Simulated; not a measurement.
`[SiH3][CH2][AlH][Cl]` + `BN` → `B[NH][AlH][Cl]` + `C[SiH3]` at 500 K and 1 bar (ligand exchange at the Al–C bond).

Program: an electronic-structure code. Geometries: PBE0-D4/def2-TZVP. ΔE: electronic, gas phase. CBS: MP2 limit from def2 TZ/QZ plus the TZ coupled-cluster correction, frozen cores. This one scheme is used for every species. Each species was taken in one conformer, which may not be the lowest. Close contacts that the SMILES don't draw, and that count in the energies: H···Al 1.99 Å in `B[NH][AlH][Cl]`.

```tsv
species	CCSD(T)/CBS energy (Eh)	H − E (kJ/mol)	S (J/(mol·K))
`[SiH3][CH2][AlH][Cl]`	-1032.60790	204.5	431.0
`BN`	-81.93499	148.8	257.4
`B[NH][AlH][Cl]`	-783.82691	161.2	368.8
`C[SiH3]`	-330.73916	189.7	296.8
```

H − E and S are ideal-gas, rigid-rotor, harmonic terms from PBE0-D4/def2-TZVP, for one conformer and one mirror image of each species. 1 Eh = 2625.50 kJ/mol, R = 8.31446 J/(mol·K).

By hand: ΔE, ΔH, ΔS and ΔG.

ΔE = (-783.82691) + (-330.73916) − (-1032.60790) − (-81.93499) = -0.02318 Eh = -60.9 kJ/mol. Δ(H − E) = 161.2 + 189.7 − 204.5 − 148.8 = -2.4, so ΔH = -63.3 kJ/mol. ΔS = 368.8 + 296.8 − 431.0 − 257.4 = -22.8 J/(mol·K). ΔG = -63.3 − 500 × (-22.8)/1000 = -51.9 kJ/mol.

By hand: the equilibrium constant, and the temperature at which ΔG would vanish if ΔH and ΔS stayed fixed.

log₁₀ K = −ΔG/(RT ln 10) = 5.4. ΔG = 0 at ΔH/ΔS = 2776 K, far beyond where these terms or the molecules hold.

ΔH outweighs TΔS. A doubt of 5 kJ/mol in ΔE shifts log₁₀ K by 0.5 here. Other conformers and mirror images would add mixing entropy, several J/(mol·K) or more a flexible species. Modes under 60 cm⁻¹, often nearly free rotors, make the harmonic entropy too high. These are equilibria of isolated gas molecules and say nothing of rates. Largest T1 diagnostic: 0.012 (customary marks: 0.02 for closed shells, 0.045 for open ones).

Wall times of runs on species here (6 to 10 atoms): PBE0-D4/def2-TZVP relaxation (4 runs), 2.9 s to 1.9 min each; PBE0-D4/def2-TZVP vibrational analysis (4 runs), 9 s to 5.2 min each. They ran on 2 to 4 threads of various Arm Neoverse and Intel Xeon processors (where recorded). Some hosts were shared, so the times are rough. The program was a development build.
